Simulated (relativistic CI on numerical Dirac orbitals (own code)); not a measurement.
## Calculated levels, Md XXI

Method of calculation: Dirac-Coulomb-Breit CI, separate exchange-only KLI orbitals for each configuration, a model potential for QED, unscaled Slater integrals (own radial code, finite nucleus).

CI space (outside the closed core [Xe] 4f14): 5d¹⁰5f6s², 5d¹⁰5f²6s, 5d¹⁰5f6s6p, 5d¹⁰6s²6p, 5d¹⁰6s6p², 5d¹⁰5f6s6d, 5d¹⁰6s²5g, 5d⁹5f²6s², 5d¹⁰6s²6d, 5d¹⁰5f²6d, 5d¹⁰5f6s6f, 5d¹⁰5f6p6d, 5d¹⁰5f²5g, 5d¹⁰6s²7s, 5d¹⁰5f6s6g, 5d¹⁰5f6s5g, 5d¹⁰5f5g6p, 5d¹⁰6s²6f, 5d¹⁰6s6p6f, 5d¹⁰6s6d², 5d¹⁰5f6s7s, 5d⁹5f6s²5g, 5d¹⁰6s²7p, 5d¹⁰5f³, 5d⁹5f⁴, 5d¹⁰5f6p², 5d¹⁰6p³, 5d¹⁰5g6p², 5d⁹5f²6p², 5d¹⁰5f²6p, 5d⁹5f³6p, 5d¹⁰6s6p6d, 5d¹⁰6p²6d, 5d¹⁰6p6d², 5d¹⁰6s5g6p, 5d¹⁰5g6p6d. Double excitations out of closed p, d and f shells are left out; levels of such configurations are missing from the list, as are those of other unlisted configurations, and high levels can miss mixing partners. Some configurations lack a partner that the ground configuration has and come out too high, among them 5d¹⁰6s²7s, 5d¹⁰6s²6f, 5d⁹5f6s²5g, 5d¹⁰6s²7p.

The lowest level is 5d¹⁰5f6s² ²F°5/2, with 99 % of that term; Hund's rules for 5d¹⁰5f6s² give ²F° with J = 5/2, in agreement.

```tsv
No.	Configuration	Term	J	E (cm⁻¹)	%	Lifetime (s)	jj configuration (%)
1	5d¹⁰5f6s²	²F°	5/2	0	99		5f5/2 (99)
2	5d¹⁰5f6s²	²F°	7/2	28236	99	3.85e-03	5f7/2 (99)
3	5f²(3H)6s	⁴H	7/2	123781	88	1.34e-05	5f5/2^2 6s (96)
4	5d¹⁰6s²6p	²P°	1/2	129697	99	9.16e-04	6p1/2 (99)
5	5f²(3H)6s	⁴H	9/2	130706	63	3.48e-06	5f5/2^2 6s (88)
6	5f²(3F)6s	⁴F	3/2	135963	83	3.72e-07	5f5/2^2 6s (87)
7	5f²(3F)6s	⁴F	5/2	141437	66	5.07e-07	5f5/2^2 6s (80)
8	5f²(3H)6s	⁴H	11/2	151578	91	3.39e-03	5f5/2 5f7/2 6s (94)
9	5f²(3H)6s	⁴H	9/2	155754	30	5.25e-07	5f5/2 5f7/2 6s (91)
10	5f²(3F)6s	⁴F	7/2	156734	85	1.75e-06	5f5/2 5f7/2 6s (98)
11	5f²(3H)6s	²H	9/2	164025	62	1.11e-06	5f5/2 5f7/2 6s (93)
12	5f²(1G)6s	²G	7/2	167134	54	3.89e-07	5f5/2 5f7/2 6s (90)
13	5f²(3F)6s	²F	5/2	167278	49	2.49e-07	5f5/2 5f7/2 6s (82)
14	5f²(3H)6s	⁴H	13/2	168307	86	8.34e-03	5f7/2^2 6s (52)
15	5f²(3P)6s	⁴P	1/2	172751	82	1.74e-05	5f5/2^2 6s (78)
16	5f²(3P)6s	⁴P	5/2	181373	48	1.24e-06	5f5/2 5f7/2 6s (97)
17	5f²(3P)6s	⁴P	3/2	181736	58	2.66e-07	5f5/2 5f7/2 6s (89)
18	5f²(3H)6s	²H	11/2	182311	57	1.02e-02	5f5/2 5f7/2 6s (80)
19	5f²(1G)6s	²G	9/2	188002	49	3.68e-07	5f7/2^2 6s (96)
20	5f²(3P)6s	⁴P	3/2	189813	38	1.59e-07	5f5/2 5f7/2 6s (80)
21	5f²(1I)6s	²I	13/2	197106	86	2.66e-03	5f5/2 5f7/2 6s (52)
22	5f²(3F)6s	²F	7/2	198694	69	8.99e-07	5f7/2^2 6s (92)
23	5f²(1I)6s	²I	11/2	201376	59	1.80e-03	5f7/2^2 6s (75)
24	5f²(3P)6s	²P	1/2	201522	86	3.78e-06	5f5/2 5f7/2 6s (87)
25	5f²(1D)6s	²D	5/2	209716	47	1.39e-07	5f7/2^2 6s (97)
26	5f²(3P)6s	²P	3/2	220990	72	4.87e-08	5f7/2^2 6s (79)
27	5d¹⁰5f6s6p	⁴G	5/2	241221	66	2.31e-09	5f5/2 6s 6p1/2 (99)
28	5f²(1S)6s	²S	1/2	254391	83	2.72e-07	5f7/2^2 6s (89)
29	5d¹⁰5f6s6p	⁴G	7/2	257772	46	2.72e-10	5f5/2 6s 6p1/2 (92)
30	5d¹⁰5f6s6p	⁴F	3/2	264465	53	2.87e-10	5f5/2 6s 6p1/2 (96)
31	5d¹⁰5f6s6p	²D	5/2	266584	24	2.48e-10	5f5/2 6s 6p1/2 (92)
32	5d¹⁰5f6s6p	⁴D	7/2	274443	41	1.63e-09	5f7/2 6s 6p1/2 (96)
33	5d¹⁰5f³	⁴I°	9/2	283484	73	2.60e-07	5f5/2^3 (91)
34	5d¹⁰5f6s6p	⁴G	9/2	291039	34	2.53e-10	5f7/2 6s 6p1/2 (97)
35	5d¹⁰5f6s6p	²D	5/2	295972	41	2.43e-10	5f7/2 6s 6p1/2 (92)
36	5d¹⁰5f6s6p	²G	7/2	298552	50	2.10e-10	5f7/2 6s 6p1/2 (96)
37	5d¹⁰5f³	⁴F°	3/2	304740	45	2.96e-08	5f5/2^3 (89)
38	5d¹⁰5f³	⁴I°	11/2	305393	92	5.51e-07	5f5/2^2 5f7/2 (96)
39	5d¹⁰5f³	⁴G°	5/2	317748	45	1.12e-07	5f5/2^3 (77)
40	5d¹⁰5f³	²G°	9/2	318989	35	9.16e-08	5f5/2^2 5f7/2 (89)
41	5d¹⁰5f³	⁴I°	13/2	320683	75	4.93e-07	5f5/2^2 5f7/2 (62)
42	5d¹⁰5f³	⁴S°	3/2	324868	47	4.39e-08	5f5/2^2 5f7/2 (94)
43	5d¹⁰5f³	⁴F°	5/2	325952	56	5.59e-08	5f5/2^2 5f7/2 (90)
44	5d¹⁰5f³	²G°	7/2	327148	50	7.27e-08	5f5/2^2 5f7/2 (96)
45	5d¹⁰5f³	⁴I°	15/2	332286	51	2.04e-06	5f5/2^2 5f7/2 (58)
46	5d¹⁰5f³	⁴G°	7/2	335315	66	1.87e-07	5f5/2^2 5f7/2 (88)
47	5d¹⁰5f³	²H°	11/2	342160	48	2.49e-08	5f5/2^2 5f7/2 (66)
48	5d¹⁰5f³	²K°	13/2	342215	69	1.06e-07	5f5/2 5f7/2^2 (65)
49	5d¹⁰5f³	⁴F°	9/2	343831	51	6.01e-08	5f5/2 5f7/2^2 (66)
50	5d¹⁰5f³	²P°	1/2	344193	54	1.41e-07	5f5/2^2 5f7/2 (93)
51	5d¹⁰5f³	⁴D°	3/2	344328	37	3.21e-08	5f5/2^2 5f7/2 (72)
52	5d¹⁰5f³	²D°	5/2	345554	40	3.29e-08	5f5/2^2 5f7/2 (86)
53	5d¹⁰5f³	⁴G°	9/2	351627	64	1.11e-07	5f5/2 5f7/2^2 (76)
54	5d¹⁰5f³	²G°	7/2	352202	47	7.74e-08	5f5/2 5f7/2^2 (95)
55	5d¹⁰5f³	²L°	15/2	353254	54	5.43e-06	5f5/2^2 5f7/2 (40)
56	5d¹⁰5f³	²H°	11/2	355883	70	7.20e-08	5f5/2 5f7/2^2 (58)
57	5d¹⁰5f³	²D°	3/2	356255	37	3.15e-08	5f5/2 5f7/2^2 (77)
58	5d¹⁰5f³	²D°	5/2	362118	72	4.30e-08	5f5/2 5f7/2^2 (92)
59	5d¹⁰5f³	⁴G°	11/2	367017	55	4.49e-08	5f5/2 5f7/2^2 (86)
60	5d¹⁰5f³	²H°	9/2	367701	59	2.91e-08	5f5/2 5f7/2^2 (63)
61	5d¹⁰5f³	⁴D°	1/2	367865	54	2.56e-08	5f5/2 5f7/2^2 (92)
62	5d¹⁰5f³	⁴D°	7/2	371328	86	5.23e-08	5f5/2 5f7/2^2 (63)
63	5d¹⁰5f³	²I°	13/2	371859	90	2.62e-08	5f5/2 5f7/2^2 (96)
64	5d¹⁰5f³	²D°	3/2	374468	45	1.66e-08	5f5/2 5f7/2^2 (85)
65	5d¹⁰5f³	²L°	17/2	376189	100	4.78e-03	5f5/2 5f7/2^2 (100)
66	5d¹⁰5f³	²K°	15/2	379107	54	7.61e-07	5f7/2^3 (67)
67	5d¹⁰5f³	²G°	9/2	380133	51	3.99e-08	5f7/2^3 (76)
68	5d¹⁰5f³	²F°	5/2	380579	51	1.77e-08	5f5/2 5f7/2^2 (93)
69	5d¹⁰5f³	²D°	3/2	392015	50	4.09e-08	5f7/2^3 (88)
70	5d¹⁰5f³	²H°	11/2	394558	59	3.79e-08	5f7/2^3 (80)
```

Energies count from the lowest computed level; ° marks odd parity; lifetimes are radiative, by E1, M1, E2, M2, E3 decay to levels of this space only. Percentages are summed over parent terms; the parents shown are those of the largest component, closed shells are left out there. Filled j subshells are mostly left out of the jj labels.

The mean weight of the leading LS term, summed over parents, in these 70 levels is 61 %, and that of the leading jj configuration (from the same eigenvectors) 84 %, so jj coupling describes them better and the LS labels are nominal.

At this charge transitions that keep the count of f electrons are usually good to a few per cent. Terms inside the open d or f shell come out 10 to 20 % too wide with unscaled integrals. Levels that differ in their count of f electrons can be misplaced by several ten thousand cm⁻¹, since the correlation energy of f electrons is missing or only estimated; rates across such gaps can be off by orders of magnitude.

LS names give the leading component of a level, which can be under half, so a name can repeat, a term be missing and a line seem to break the LS rules.

Timing: the calculation behind this took 13 s on one thread of Arm Neoverse V1. The host was shared, so the time is rough.
